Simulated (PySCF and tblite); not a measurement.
5 regioisomers of C6H8FNS:

| isomer | SMILES |
| --- | --- |
| A | [CH3:1][CH:2]([CH3:3])[c:4]1[cH:5][c:6]([F:7])[n:8][s:9]1 |
| B | [CH3:1][CH:2]([CH3:3])[c:4]1[s:5][n:6][cH:7][c:8]1[F:9] |
| C | [CH3:1][CH:2]([CH3:3])[c:4]1[cH:5][s:6][n:7][c:8]1[F:9] |
| D | [CH3:1][CH:2]([CH3:3])[c:4]1[n:5][s:6][cH:7][c:8]1[F:9] |
| E | [CH3:1][CH:2]([CH3:3])[c:4]1[cH:5][c:6]([F:7])[s:8][n:9]1 |

Each isomer is a Boltzmann average at 298.15 K over at most 2 conformers: GFN2-xTB geometries, energies PBE0/pcSseg-1 (D3(BJ) added where defined), GIAO shieldings PBE0/pcSseg-1, GFN2-xTB thermal terms. Programs: PySCF with density fitting and tblite.

Problem. What shifts does each isomer give (ppm)?

Solution. 
A: ¹H (against TMS): 6.60 (H5, 1H), 2.87 (H2, 1H), 1.38 (H1/H3, 6H). ¹³C (against TMS): 193.1 (C4), 174.7 (C6), 109.3 (C5), 34.3 (C2), 28.5 (C1/C3). ¹⁹F (against CFCl3): -89.3 (F7). ¹⁵N (against NH3): 277.1 (N8).

B: ¹H (against TMS): 8.24 (H7, 1H), 3.10 (H2, 1H), 1.41 (H1/H3, 6H). ¹³C (against TMS): 167.2 (C4), 162.0 (C8), 151.4 (C7), 30.7 (C2), 27.4 (C1/C3). ¹⁹F (against CFCl3): -163.3 (F9). ¹⁵N (against NH3): 330.6 (N6).

C: ¹H (against TMS): 8.12 (H5, 1H), 3.01 (H2, 1H), 1.34 (H1/H3, 6H). ¹³C (against TMS): 172.6 (C8), 155.2 (C5), 136.3 (C4), 30.1 (C2), 26.2 (C1/C3). ¹⁹F (against CFCl3): -96.8 (F9). ¹⁵N (against NH3): 288.4 (N7).

D: ¹H (against TMS): 7.91 (H7, 1H), 3.28 (H2, 1H), 1.41 (H1/H3, 6H). ¹³C (against TMS): 169.6 (C4), 163.0 (C8), 137.6 (C7), 32.5 (C2), 25.0 (C1/C3). ¹⁹F (against CFCl3): -157.7 (F9). ¹⁵N (against NH3): 328.5 (N5).

E: ¹H (against TMS): 6.67 (H5, 1H), 2.97 (H2, 1H), 1.35 (H1/H3, 6H). ¹³C (against TMS): 200.8 (C6), 178.9 (C4), 109.1 (C5), 38.7 (C2), 25.3 (C1/C3). ¹⁹F (against CFCl3): -118.8 (F7). ¹⁵N (against NH3): 297.4 (N9).

Unscaled ¹⁹F and ¹⁵N shifts at such levels can be off by tens of ppm; differences between conformers or isomers are more reliable. Shifts are unscaled: against experiment ¹³C can be off by 15 ppm or more and ¹H by 0.8 ppm. At least one structure keeps an imaginary mode at the tight-binding level.


¹⁵N shifts are against a computed isolated NH3 molecule, about 20 ppm from the liquid.

The calculation behind this (17 atoms in its input) took 8.6 min (wall time) on one thread of Arm Neoverse V1, with a peak memory of 0.95 GiB. The host was shared with other jobs.
